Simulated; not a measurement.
Reaction (formal exchange of groups at a B–B bond): `BB(C)CCl` + `C#C` → `C#CB(C)CCl` + BH₃

Computed with an electronic-structure code on PBE0-D4/def2-TZVP structures; ΔE is electronic, products minus reactants. CCSD(T)/CBS is the MP2 limit (def2-TZVPP, def2-QZVPP) plus CCSD(T) − MP2 in def2-TZVPP, frozen cores. This one scheme is used for every species. DFT in def2-TZVPP. One conformer a species, not always the lowest.

`BB(C)CCl`:

Z-matrix (Å, degrees):
```
C
B 1 1.566
H 1 1.093 2 114.6
H 1 1.092 2 114.0 3 126.8
H 1 1.100 2 106.0 3 -117.4
C 2 1.570 1 118.5 3 21.3
B 2 1.658 1 127.1 3 -160.4
Cl 6 1.802 2 112.0 1 174.8
H 6 1.093 2 112.8 1 53.9
H 6 1.094 2 110.8 1 -66.0
H 7 1.199 2 122.4 1 -86.2
H 7 1.200 2 121.5 1 93.5
```

`C#C`:

Cartesian coordinates in Å:
```
C 0.512 0.300 -0.075
C -0.512 -0.300 0.075
H 1.424 0.835 -0.207
H -1.424 -0.835 0.207
```

`C#CB(C)CCl`:

```xyz
12

C     2.374    0.138    1.227
C     1.301    0.088    0.676
B    -0.048    0.062   -0.024
C    -1.357    0.451    0.729
C    -0.088   -0.354   -1.545
Cl   -0.369   -2.117   -1.284
H     3.321    0.179    1.715
H    -1.344    0.193    1.789
H    -2.258    0.050    0.263
H    -1.434    1.548    0.682
H     0.837   -0.258   -2.108
H    -0.933    0.020   -2.120
```

BH₃:

Cartesian coordinates in Å:
```
B 0.000 0.000 0.000
H 0.687 0.437 -0.873
H 0.032 0.491 1.087
H -0.719 -0.928 -0.214
```

CCSD(T)/CBS gives -0.61 eV.

(1) Another level gave -0.58 eV. Which?
A. B2PLYP/def2-TZVPP
B. PBE/def2-TZVPP
C. r2SCAN-D4/def2-TZVPP
D. MP2/def2-TZVPP

Largest T1 diagnostic among the species: 0.013.

## Answers

(1) C. r2SCAN-D4 -0.58, MP2/def2-TZVPP -0.73, PBE -0.52, B2PLYP -0.65 eV.

CCSD(T)/CBS has its own doubt, a few kJ/mol and more with outer-core shells, so smaller differences from it don't rank the levels.

Wall-clock times of runs on species here (4 to 12 atoms): PBE0-D4/def2-TZVPP single point (4 runs), 0.4 to 4.1 s each; PBE0-D4/def2-TZVP vibrational analysis (3 runs), 3.5 s to 3.1 min each; PBE0-D4/def2-TZVP relaxation (4 runs), 2 to 51 s each; CCSD(T)/def2-TZVPP single point (4 runs), 0.85 s to 4.9 min each. They ran on 2 to 4 threads of Arm Neoverse V1 or Intel Xeon Platinum 8259CL (where recorded). Some hosts were shared, and the program was a development build.
